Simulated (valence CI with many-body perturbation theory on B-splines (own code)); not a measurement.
The numbers below are computed, except where a source is named.
**Hs XCVI: what the settings do**

Method: relativistic CI+MBPT: three valence electrons over a frozen Dirac-Fock core [Ne], radial functions for each j: 6 s, 6 p, 5 d, 3 f, 1 g, with the one-electron correlation potential Σ1 (screened to all orders), the two-electron term Σ2, the three-electron term Σ3, Breit, model QED; selected single and double excitations, second order for the rest, scaled by the run's own slope (own B-spline code, finite nucleus).

The last digits are not significant, and no measured levels were compared; by estimate large intervals hold to a few tenths of a per cent, small ones and those within an open d or f shell to about a per cent.

The reference run has the lowest level (3s^2 3p1/2) J=1/2 and an ionisation energy of 17710.6 eV. Its largest variational space holds 2882 state functions.

Levels are named by their leading jj configuration (3d3/2^4 stands for four electrons in 3d with j = 3/2), which in mixed levels can hold well under half, so a name can repeat and another be missing. Letters in brackets count levels of one name in rising energy.

Changed runs:
A. QED terms on → off
B. scale of Σ2 1 → 0
C. scale of Σ1 1 → 0; scale of Σ2 1 → 0; three-electron term on → off; Breit term on → off
D. size limit of the variational space 10000 → 300; second order for the rest on → off (bad on purpose)

Excitation energies of the reference run in cm⁻¹, and shifts in cm⁻¹:

| Level | Reference | A | B | C | D |
| --- | --- | --- | --- | --- | --- |
| (3s 3p1/2^2) J=1/2 | 2554000 | +137773 | +1413 | -151810 | +308 |
| (3s^2 3p3/2) J=3/2 | 19870400 | +2690 | -2341 | +209626 | +945 |
| (3s 3p1/2 3p3/2) J=3/2 [a] | 21977900 | +136887 | -4218 | +64524 | +855 |
| (3s 3p1/2 3p3/2) J=5/2 | 22227900 | +138743 | -2230 | +88887 | +1034 |
| (3s 3p1/2 3p3/2) J=3/2 [b] | 22404200 | +104421 | -1243 | +118420 | +1079 |
| (3s 3p1/2 3p3/2) J=1/2 | 22626800 | +139187 | +2216 | +68920 | +583 |
| (3s^2 3d3/2) J=3/2 | 23044400 | +84059 | +5256 | +182236 | +1849 |
| (3s 3p1/2 3d3/2) J=3/2 [a] | 24698600 | +188094 | -2575 | +55059 | +501 |
| (3s 3p1/2 3d3/2) J=5/2 | 24969700 | +183341 | -395 | +97001 | +742 |
| (3p1/2^2 3p3/2) J=3/2 | 25011400 | +238150 | +1375 | -18916 | +1330 |
| (3s 3p1/2 3d3/2) J=1/2 | 25370000 | +183350 | +4205 | +71806 | +191 |
| (3s 3p1/2 3d3/2) J=3/2 [b] | 25576600 | +215187 | +6185 | +43326 | +1724 |
| Ionisation energy (eV) | 17710.6 | +5.3 | -0.24 | +42.8 | -0.085 |

Cost: 4 timed runs behind this needed 7 to 10 s of wall time each, on one thread of Arm Neoverse V1. The hosts were shared with other jobs.
